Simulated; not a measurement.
Species: the lithium ion Li2+. Configuration: 1s1.

All-electron calculation, scalar-relativistic Kohn-Sham, BLYP, spin-polarised, spherical densities, point nucleus; open shells are filled with parallel spins first. Program: a radial shooting solver on a logarithmic mesh with Libxc functionals.

Energy parts (eV):
| part | energy |
|---|---|
| total | -122.259 |
| kinetic | 122.288 |
| electron-nucleus | -244.737 |
| Hartree | 25.383 |
| exchange-correlation | -25.193 |

Orbitals (lengths in bohr, moments of r in powers of bohr; r(90%) holds 90 % of the orbital's charge):
orbital  occ.  eigenvalue (eV)   <r^4>  r(90%)  <1/r>
1s up       1        -103.6085  0.2967   0.898  2.998

The highest occupied level is 1s up at -103.61 eV. For comparison, the ionisation energy in NIST's Atomic Spectra Database is 122.45 eV (theoretical). In exact Kohn-Sham theory the highest level is minus the ionisation energy, but local and semilocal functionals leave it too shallow, through self-interaction and a potential that decays too fast; potentials with the right tail come closer. Spin moment in Bohr magnetons: 1.

Cost: the run behind this took 0.03 s of wall time on one thread (processor not recorded).
